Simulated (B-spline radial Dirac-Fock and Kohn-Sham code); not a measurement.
Electron momentum distribution of U: Compton profiles

System: the U atom, 1s2 2s2 2p6 3s2 3p6 3d10 4s2 4p6 4d10 4f14 5s2 5p6 5d10 5f5 6s2 6p6 6d1 (not the ground configuration).

The run's input, task.json:

```json
{"items": [{
  "Z": 92,
  "q": 0,
  "cfg": [[1, 0, 2], [2, 0, 2], [2, 1, 6], [3, 0, 2], [3, 1, 6], [3, 2, 10], [4, 0, 2], [4, 1, 6], [4, 2, 10], [4, 3, 14], [5, 0, 2], [5, 1, 6], [5, 2, 10], [5, 3, 5], [6, 0, 2], [6, 1, 6], [6, 2, 1]],
  "A": 238,
  "rrms": 5.8571,
  "do": ["scatter"],
  "s": [0.0, 0.07, 0.09, 0.11, 0.14, 0.17, 0.21, 0.26, 0.32, 0.39, 0.48, 0.59, 0.73, 0.9, 1.1, 1.36, 1.68, 2.06, 2.54, 3.13, 3.86, 4.75, 5.85],
  "pz": [0, 0.1, 0.15, 0.21, 0.31, 0.45, 0.65, 0.95, 1.4, 2.0, 2.9, 4.3, 6.2, 9.0, 13.0, 19.0, 28.0, 41.0, 59.0, 86.0, 130.0],
  "hv_scatter": [1000, 2000, 5000, 10000, 17479.3, 20000, 30000, 50000]
}]}
```

Run with: `python xray_run.py task.json out`

Model: the impulse approximation on Dirac-Fock densities. Program: a radial B-spline solver. pz is in atomic units of momentum; subshell profiles are per electron, for a selection of subshells; open shells are spread over both j values by their weights.

```
  pz   J total   J 3d3/2   J 5s1/2   J 6d5/2
   0     11.80    0.0243     0.239     0.944
 0.1     11.77    0.0243     0.238     0.943
0.15     11.74    0.0243     0.237     0.935
0.21     11.65    0.0243     0.236     0.899
0.31     11.36    0.0243     0.232     0.756
0.45     10.73    0.0243     0.224     0.489
0.65     9.713    0.0243     0.209     0.227
0.95     8.220    0.0243     0.180    0.0717
 1.4     6.601    0.0243     0.131    0.0136
   2     5.436    0.0243    0.0736   0.00244
 2.9     4.117    0.0243    0.0315   0.00190
 4.3     2.755    0.0243    0.0249  0.000714
 6.2     2.021    0.0242    0.0138  0.000132
   9     1.287    0.0233   0.00329  0.000101
  13    0.6945    0.0198   0.00241  2.20e-05
  19    0.3418    0.0121  0.000402  8.47e-06
  28    0.1463   0.00410  0.000260  4.74e-06
  41   0.05586  0.000721  5.29e-05    < 1e-6
  59   0.02056  7.99e-05  9.18e-06    < 1e-6
  86  0.007168  5.67e-06  7.55e-06    < 1e-6
 130  0.002090    < 1e-6  2.84e-06    < 1e-6
```

J(0) = 11.80. The 6p3/2 subshell gives the largest part, 16 %.

Mean momentum ⟨p⟩ by subshell (a.u.): 1s1/2 111, 2s1/2 39.6, 2p1/2 51.3, 2p3/2 41.3, 3s1/2 19.6, 3p1/2 23.3, 3p3/2 20.3, 3d3/2 24.4, 3d5/2 23.5, 4s1/2 10.5, 4p1/2 11.8, 4p3/2 10.6, 4d3/2 11.9, 4d5/2 11.5, 4f5/2 12.5, 4f7/2 12.3, 5s1/2 5.18, 5p1/2 5.57, 5p3/2 4.99, 5d3/2 5.03, 5d5/2 4.86, 5f5/2 3.11, 5f7/2 2.86, 6s1/2 2.12, 6p1/2 2.14, 6p3/2 1.80, 6d3/2 0.792, 6d5/2 0.753.

Values without a named source are computed, but for edge energies of neutral atoms, which are taken from tables.
